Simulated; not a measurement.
All-electron atom: the arsenic ion As0.25+ in [Ar] 3d10 4s2 4p(up 2.25, down 0.5) (fractional occupations, a model configuration). Method: non-relativistic Kohn-Sham, LDA (Slater exchange, Perdew-Wang correlation), spin-polarised, spherical densities, point nucleus; computed with a radial shooting solver on a logarithmic mesh with Libxc functionals.

X-ray form factor f0, the Fourier transform of the density (f0(0) = 32.75):

sin(theta)/lambda (1/angstrom)  f0 (electrons)
0.05                                    32.079
0.1                                     30.384
0.15                                    28.285
0.2                                     26.222
0.25                                    24.348
0.3                                     22.656
0.4                                     19.622
0.5                                     16.885
0.6                                     14.447
0.8                                     10.688
1                                        8.357
1.25                                     6.764
1.5                                      5.854
2                                        4.532

The calculation behind this took 0.2 s of wall time on one thread (processor not recorded).
